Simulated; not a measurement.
Q: Isoelectronic series with 45 electrons, all held in the configuration [Kr] 4d9, which need not be the ground one along the series. Calculated with a radial shooting solver on a logarithmic mesh with Libxc functionals: Dirac Kohn-Sham, LDA (Slater exchange, Perdew-Wang correlation), spin-unpolarised, spherical densities, finite nucleus; open shells are shared between the two j in proportion to 2j + 1; Fermi nuclear charge, rms radius of each element as measured or else 0.836 A^(1/3) + 0.57 fm. Total energies (hartree) and mean radii <r> (bohr):

ion    E (hartree)   4d5/2   4d3/2   4p3/2   4p1/2
Sn5+   -6167.19558   1.042   1.031  0.8840  0.8557
Ce13+   -8807.7398  0.7082  0.7004  0.6656  0.6410
Dy21+  -11988.9075  0.5470  0.5399  0.5340  0.5100
W29+   -15745.9849  0.4479  0.4408  0.4458  0.4213
Th45+  -25196.5062  0.3300  0.3224  0.3341  0.3067
Cf53+  -31047.2778  0.2917  0.2838  0.2963  0.2666
Sg61+  -37809.8751  0.2613  0.2530  0.2657  0.2332
Fl69+  -45681.2743  0.2365  0.2278  0.2404  0.2045

Estimate the row of Pb37+.

A: E (hartree) -20126.8816; 4d5/2 0.3799; 4d3/2 0.3726; 4p3/2 0.3822; 4p1/2 0.3565.

Run times: 9 timed runs behind this took 0.1 to 0.12 s of wall time each (median 0.11 s), on one thread (processor not recorded).
